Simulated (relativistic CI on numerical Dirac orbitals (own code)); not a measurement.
Slater and spin-orbit integrals, Bh90+

Computed by Dirac-Coulomb-Breit CI, orbitals from a KLI potential per configuration, QED by a radiative potential, unscaled Slater integrals (own radial code, finite nucleus).

Slater integrals F^k, G^k are unscaled and averaged over j, outside the closed core [Ne]; ζ comes from projecting the Hamiltonian with its Breit term on Σ l·s of the shell.

- 3s2 3p5: ζ(3p) = 1.224e+07 cm⁻¹; <r>(3p) = 0.114, <r^2>(3p) = 0.01526 (bohr units).
- 3s2 3p4 3d: F^2(3p,3p) = 825310, ζ(3p) = 1.224e+07, F^2(3p,3d) = 846740, G^1(3p,3d) = 892060, G^3(3p,3d) = 595150, ζ(3d) = 1.3917e+06 cm⁻¹; <r>(3p) = 0.114, <r^2>(3p) = 0.01527, <r>(3d) = 0.1048, <r^2>(3d) = 0.01269 (bohr units).
- 3s 3p5 3d: G^1(3s,3p) = 1.0807e+06, ζ(3p) = 1.2243e+07, G^2(3s,3d) = 752950, F^2(3p,3d) = 846630, G^1(3p,3d) = 891940, G^3(3p,3d) = 595060, ζ(3d) = 1.3967e+06 cm⁻¹; <r>(3s) = 0.11, <r^2>(3s) = 0.01399, <r>(3p) = 0.114, <r^2>(3p) = 0.01527, <r>(3d) = 0.1048, <r^2>(3d) = 0.01269 (bohr units).

Averages of the first 10 configurations, taken without configuration mixing, which lowers the lowest level and can move excited configurations by several eV; other configurations of the list can lie among them:

| Configuration | Parity | States | Average energy above the lowest level (eV) |
| --- | --- | --- | --- |
| 3s2 3p5 | odd | 6 | 760.4 |
| 3s2 3p4 3d | even | 150 | 2180.6 |
| 3s 3p6 | even | 2 | 2669.8 |
| 3s 3p5 3d | odd | 120 | 4073.4 |
| 3s 3p4 3d2 | even | 1350 | 5491.1 |
| 3p6 3d | even | 10 | 6004.7 |
| 3s2 3p4 4s | even | 30 | 6864.5 |
| 3s2 3p3 3d 4p | even | 1200 | 9032.1 |
| 3s2 3p4 4p | odd | 90 | 7612.1 |
| 3s 3p4 3d 4s | even | 600 | 10168.4 |

Cost: the calculation behind this took 1.3 s of wall time on one thread of Arm Neoverse V2. The host was shared, so the time is rough.
